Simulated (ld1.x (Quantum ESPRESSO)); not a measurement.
**What the settings do to the PAW potential of selenium**

Base potential:

* Element: Se
* Generator: ld1.x (Quantum ESPRESSO) 7.5
* Type: PAW
* Functional: LDA (PZ)
* Relativity: scalar-relativistic
* Frozen core: [Ar] 3d10
* Valence charge: 6
* Reference configuration: 4s2 4p4
* Partial waves: 4s (bound): rcut 1.35, rcutus 1.80 bohr; 4s channel at 2.7 Ry: rcut 1.35, rcutus 1.80 bohr; 4p (bound): rcut 1.45, rcutus 1.55 bohr; 4p channel at 3.95 Ry: rcut 1.45, rcutus 1.55 bohr; 4d channel at 0.3 Ry: rcut 1.00, rcutus 1.35 bohr; 4d channel at 2.3 Ry: rcut 1.00, rcutus 1.35 bohr
* Local potential: all-electron potential smoothed inside 1.10 bohr (lloc = -1)
* Core correction: Bessel-smoothed model core, default radius (core density twice the valence density)
* Augmentation charge: PSQ, inside the norm-conserving radii

All-electron outer shells of the reference configuration (LDA (PZ), scalar-relativistic, ld1.x):

```
shell  level (eV)  outermost node (bohr)  outermost maximum (bohr)
   3p     -152.70                   0.21                      0.50
   3d      -53.39                      –                      0.45
   4s      -17.49                   0.70                      1.51
   4p       -6.66                   0.74                      1.80
```

Cutoffs, loose and tight: the cutoffs (Ry, on a coarse ladder) from which the occupation-weighted sum of valence levels, in a spherical-Bessel basis at the reference potential, stays within 10 and 1 mRy of its value at 400 Ry. They do not see the model core or the augmentation charge, which bear on the density cutoff. Test errors are all-electron minus pseudo excitation energies from the reference, over the configurations 4s2 4p3; 4s2 4p2; 4s2 4p1; 4s0 4p6; 4s1 4p4; 4s2 4p0; 4s2 4p3.5 (two spin-polarised tests are not counted in the largest error). A dash means not determined; rows that change the core or the reference have their own tests.

A true bound ghost makes a file unfit for plane-wave use even where its test errors are small: the radial tests pick states by their node count and pass the ghost by.

The default core radius of the base comes out at 1.15 bohr.

| change | outcome | cutoff, loose | cutoff, tight | bound ghosts | largest test error (meV) |
| --- | --- | --- | --- | --- | --- |
| base | generated | 10 Ry | 25 Ry | d, s | test run stopped at test 1 of 9 (negative rho) |
| augmentation BG, radius 1.00 bohr | failed: new_paw_hamiltonian: negative rho | – | – | – | – |
| core correction a·sin(br)/r model core, default radius (ld1.x builds one for every PAW set, though the input has nlcc=.false.) | generated | 10 Ry | 25 Ry | d, s | test run stopped at test 1 of 9 (negative rho) |
| all radii but the core radius scaled by about 0.82 (s 1.48, p 1.26, d 1.10 bohr, rcut 1.10/1.18/0.82); local potential all-electron potential smoothed inside 0.90 bohr (lloc = -1) | failed: new_paw_hamiltonian: negative rho | – | – | – | – |
| wave 4s channel at 2.7 Ry: rcut 1.35, rcutus 1.80 bohr becomes 4s channel at -1.15 Ry: rcut 1.35, rcutus 1.80 bohr | generated | 10 Ry | 21 Ry | d, s | -363 |
| local potential all-electron potential smoothed inside 1.60 bohr (lloc = -1) | generated | 10 Ry | 21 Ry | d | -292 |
| reference 4s2 4p3 | generated | 10 Ry | 21 Ry | d, s | -67 over the solved tests; test run stopped at test 7 of 9 (negative rho) |

(1) What comes out with this change to the base: waves 4p (bound): rcut 1.45, rcutus 1.84 bohr; 4p channel at 3.95 Ry: rcut 1.45, rcutus 1.84 bohr?

## Answers

(1) outcome: generated; cutoff, loose: 12 Ry; cutoff, tight: 25 Ry; bound ghosts: d, s; largest test error (meV): test run stopped at test 1 of 9 (negative rho).

Run times: 8 timed runs behind this (2 unconverged or failed) lasted 0.11 to 1.8 s of wall time each (median 0.85 s), on one thread (processor not recorded).
